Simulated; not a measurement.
Ionisation ladder of iodine, from I to I21+. Each ion is in the ground configuration listed by NIST, and IE = E(next ion) - E(this ion). All-electron calculation, Dirac Kohn-Sham, exchange-only PBE, spin-unpolarised, spherical densities, finite nucleus; open shells fill j = l - 1/2 first; Fermi nuclear charge, rms radius 4.75 fm. Program: a radial shooting solver on a logarithmic mesh with Libxc functionals.

| species | configuration | E (hartree) | IE, Delta-SCF (eV) | <r> HOMO (bohr) | IE, NIST (eV) | kind | error (eV) |
|---|---|---|---|---|---|---|---|
| I | [Kr] 4d10 5s2 5p5 | -7115.96629 | 9.796 | 2.57 | 10.451 | exp. | -0.656 |
| I+ | [Kr] 4d10 5s2 5p4 | -7115.60631 | 18.343 | 2.39 | 19.131 | exp. | -0.788 |
| I2+ | [Kr] 4d10 5s2 5p3 | -7114.93221 | 27.708 | 2.26 | 29.57 | exp. | -1.862 |
| I3+ | [Kr] 4d10 5s2 5p2 | -7113.91398 | 39.314 | 2.09 | 40.36 | exp. | -1.043 |
| I4+ | [Kr] 4d10 5s2 5p1 | -7112.46921 | 50.250 | 2.01 | 51.52 | exp. | -1.270 |
| I5+ | [Kr] 4d10 5s2 | -7110.62257 | 74.418 | 1.75 | 74.4 | semi-emp. | +0.018 |
| I6+ | [Kr] 4d10 5s1 | -7107.88776 | 87.538 | 1.71 | 87.6 | semi-emp. | -0.072 |
| I7+ | [Kr] 4d10 | -7104.67081 | 149.04 | 0.901 | 150.8 | exp. | -1.8 |
| I8+ | [Kr] 4d9 | -7099.19375 | 172.77 | 0.881 | 171 | theory | +1.8 |
| I9+ | [Kr] 4d8 | -7092.84453 | 197.34 | 0.862 | 197 | theory | +0.3 |
| I10+ | [Kr] 4d7 | -7085.59244 | 222.70 | 0.845 | 221 | theory | +1.8 |
| I11+ | [Kr] 4d6 | -7077.40820 | 248.83 | 0.829 | 247 | theory | +1.8 |
| I12+ | [Kr] 4d5 | -7068.26377 | 275.70 | 0.813 | 279 | theory | -3.3 |
| I13+ | [Kr] 4d4 | -7058.13215 | 305.71 | 0.792 | 307 | theory | -1.3 |
| I14+ | [Kr] 4d3 | -7046.89740 | 334.18 | 0.779 | 335 | theory | -0.8 |
| I15+ | [Kr] 4d2 | -7034.61665 | 363.31 | 0.766 | 365 | theory | -1.7 |
| I16+ | [Kr] 4d1 | -7021.26523 | 393.10 | 0.753 | 393 | theory | +0.1 |
| I17+ | [Kr] | -7006.81919 | 504.44 | 0.717 | 505 | theory | -0.6 |
| I18+ | [Ar] 3d10 4s2 4p5 | -6988.28138 | 536.22 | 0.709 | 535 | theory | +1.2 |
| I19+ | [Ar] 3d10 4s2 4p4 | -6968.57568 | 568.39 | 0.701 | 569 | theory | -0.6 |
| I20+ | [Ar] 3d10 4s2 4p3 | -6947.68761 | 600.93 | 0.694 | 601 | theory | -0.1 |
| I21+ | [Ar] 3d10 4s2 4p2 | -6925.60392 | 649.98 | 0.670 | 649 | theory | +1.0 |

Reference values: NIST Atomic Spectra Database (exp. = measured, semi-emp. = semi-empirical, theory = theoretical value adopted there). Errors are taken from the NIST values before rounding. The ionisation energy per charge of the ion left behind rises most, in proportion, at I7+ ([Kr] 4d10), from 12.505 to 18.630 eV. Against the entries that are not theoretical the mean signed error is -2.9 % and the largest -6.3 %. Spin polarisation and multiplet splitting are left out, so open shells lie too high by an amount that depends on their filling.

Beside tabulated values, note that spin-unpolarised runs miss the spin-polarisation part of the exchange energy of open shells.

Cost: 23 timed runs behind this needed 0.09 to 0.15 s of wall time each (median 0.11 s), on one thread (processor not recorded).
